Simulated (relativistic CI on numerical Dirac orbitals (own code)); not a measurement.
## Calculated levels, Ds90+

Calculated at this level of theory: Dirac-Coulomb-Breit CI, orbitals from a KLI potential per configuration, a model potential for QED, unscaled Slater integrals (own radial code, finite nucleus).

Configurations in the expansion (outside the closed core [Ne]): 3s2.3p6.3d2, 3s2.3p5.3d3, 3s.3p6.3d3, 3s2.3p6.3d.4s, 3s2.3p6.3d.4p, 3s2.3p6.3d.4d, 3s2.3p5.3d2.4s, 3s2.3p6.3d.4f, 3s2.3p6.4s2, 3s2.3p5.3d2.4p, 3s2.3p6.4s.4p, 3s2.3p5.3d2.4d, 3s2.3p5.3d2.4f, 3s2.3p6.3d.5s, 3s.3p6.3d2.4s, 3s2.3p6.3d.5p, 3s2.3p6.4p.4d, 3s2.3p6.3d.5d, 3s2.3p6.3d.5f, 3s2.3p6.3d.5g, 3s.3p6.3d2.4p, 3p6.3d4, 3p5.3d5, 3p5.3d4.4s, 3s2.3p6.4s.4d, 3s2.3p5.4s2.4d, 3s2.3p6.4p2, 3s2.3p5.4s.4p2, 3p6.3d3.4s, 3p5.3d3.4s2, 3s2.3p6.4d2, 3s2.3p5.4s.4d2. Double excitations out of closed p, d and f shells are left out; levels of such configurations are missing from the list, as are those of other unlisted configurations, and high levels can miss mixing partners. These lack a partner that the ground configuration has and come out too high: 3s2.3p5.3d2.4p, 3s2.3p5.3d2.4d, 3s2.3p5.3d2.4f.

The lowest level is 3s2.3p6.3d2 3F_2, with 69 % of that term; Hund's rules for 3s2.3p6.3d2 give 3F with J = 2, in agreement.

```
No.  Configuration  Term  J   E (eV)    %  Next component (%)  Lifetime (s)
  1    3s2.3p6.3d2    3F  2     0.00   69               27 1D              
  2    3s2.3p6.3d2    3P  0    43.75   63               37 1S      1.63e-02
  3    3p5.3d3(2D)   3D°  2   469.86   28              16 3F°      2.71e-11
  4    3s2.3p6.3d2    3F  3   469.90  100                          1.08e-09
  5    3p5.3d3(2D)   3P°  1   483.22   25              23 3D°      1.46e-11
  6    3p5.3d3(2D)   3F°  3   485.19   26              19 3G°      5.39e-11
  7    3p5.3d3(2D)   3P°  0   486.67   53              38 5D°      1.09e-03
  8    3s2.3p6.3d2    3P  2   487.43   50               25 1D      2.38e-09
  9    3s2.3p6.3d2    1G  4   491.79   78               22 3F      1.97e-06
 10    3s2.3p6.3d2    3P  1   498.27  100                          1.67e-09
 11    3p5.3d3(4F)   5F°  3   922.67   37              23 3D°      3.10e-11
 12    3p5.3d3(4F)   5G°  4   931.02   33              24 3F°      6.95e-11
 13    3p5.3d3(2P)   3P°  2   934.92   22              20 5S°      4.40e-11
 14    3p5.3d3(2G)   3H°  6   939.16   41              27 3I°      2.86e-02
 15    3p5.3d3(2F)   3G°  5   942.09   35              33 3H°      3.31e-11
 16    3p5.3d3(4F)   5D°  2   942.56   38              22 3F°      1.04e-11
 17    3p5.3d3(4F)   5D°  1   943.62   38              34 3D°      1.23e-11
 18    3p5.3d3(2H)   3H°  4   946.16   26              25 3F°      3.02e-11
 19    3p5.3d3(4F)   3G°  3   946.32   42              18 3D°      3.29e-11
 20    3p5.3d3(4F)   5D°  0   947.49   42              39 3P°      2.86e-11
 21    3s2.3p6.3d2    3F  4   952.62   78               22 1G      8.43e-10
 22    3p5.3d3(4F)   3G°  4   956.27   37              25 3F°      8.38e-11
 23    3p5.3d3(4P)   3D°  2   961.25   34              24 5D°      2.46e-11
 24    3p5.3d3(2P)   3S°  1   963.66   31              25 3P°      8.65e-12
 25    3p5.3d3(2G)   3G°  3   964.84   27              25 3F°      1.61e-11
 26    3p5.3d3(2G)   1H°  5   967.73   33              30 3G°      7.27e-11
 27    3s2.3p6.3d2    1D  2   969.38   48               45 3P      8.28e-10
 28    3p5.3d3(2D)   3F°  4   994.06   49              17 5D°      6.44e-11
 29    3p5.3d3(2D)   3P°  2  1001.62   26              23 3D°      7.50e-13
 30    3s2.3p6.3d2    1S  0  1010.79   63               37 3P      7.30e-10
 31    3p5.3d3(2H)   3G°  3  1012.73   51              30 1F°      1.22e-13
 32    3p5.3d3(4P)   3D°  1  1013.80   48              17 1P°      1.18e-13
 33    3p5.3d3(4F)   3F°  2  1017.28   46              24 1D°      1.31e-13
 34    3p5.3d3(2D)   3D°  3  1020.57   44              18 1F°      1.14e-12
 35    3p5.3d3(2F)   3D°  1  1061.73   33              33 1P°      1.07e-13
 36    3p5.3d3(4F)   5F°  4  1394.02   35              23 5D°      7.47e-11
 37    3p5.3d3(4F)   5G°  5  1399.83   51              18 5F°      1.80e-11
 38    3p5.3d3(4F)   5G°  6  1404.35   46              22 3I°      1.06e-09
 39    3p5.3d3(2D)   3D°  2  1407.24   31              30 3F°      3.22e-11
 40    3p5.3d3(2H)   3I°  7  1413.02  100                          2.95e-09
 41    3p5.3d3(4F)   3G°  5  1418.88   37              30 3H°      3.16e-11
 42    3p5.3d3(2H)   3G°  3  1420.68   24              22 1F°      2.35e-12
 43    3p5.3d3(2D)   3F°  4  1420.72   29              27 5D°      6.98e-12
 44    3p5.3d3(2D)   3P°  1  1422.83   60              21 5D°      1.46e-11
 45    3p5.3d3(2P)   3D°  2  1423.86   32              16 5P°      1.73e-12
```

Energies count from the lowest computed level; ° marks odd parity; lifetimes are radiative, by E1, M1, E2, M2, E3 decay to levels of this space only. Percentages are summed over parent terms; the parents shown are those of the largest component, closed shells are left out there.

The mean weight of the leading LS term, summed over parents, in these 45 levels is 45 %, and that of the leading jj configuration (from the same eigenvectors) 100 %, so jj coupling describes them better and the LS labels are nominal.

At this charge energies of transitions that change n are usually good to better than 1 %, and those within a shell (Δn = 0) to a few per cent.

LS names give the leading component of a level, which can be under half, so a name can repeat, a term be missing and a line seem to break the LS rules.

Run time: the run behind this took 3 s on one thread of Intel Xeon 6975P-C (Granite Rapids). The host was shared with other jobs, which can slow a run.
